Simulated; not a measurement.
H6NSi2, SMILES `[SiH3][N+][SiH3]` (charge 1, multiplicity 3).

Cartesian coordinates (Å):
SMILES: [N+]([SiH3])[SiH3]
```xyz
9

Si    -1.7785    -0.1524    -0.0953
N      0.0000     0.0002     0.0001
Si     1.7785     0.1524     0.0953
H     -1.9719    -1.1313    -1.1842
H     -2.2158     1.2236    -0.4068
H     -2.1452    -0.6350     1.2516
H      1.9932     0.7282     1.4384
H      2.2422    -1.2403    -0.0691
H      2.0975     1.0545    -1.0299
```
Charge +1, spin multiplicity 3.

Q: Give the CASSCF energy and the corrected energy for frozen-core SC-NEVPT2@CASSCF(2e,2o)/cc-pVTZ // B3LYP-D3(BJ)/def2-TZVP.

A: 
```json
{
 "CASSCF energy": "-635.5526 Ha",
 "corrected_energy": "-635.9300 Ha"
}
```
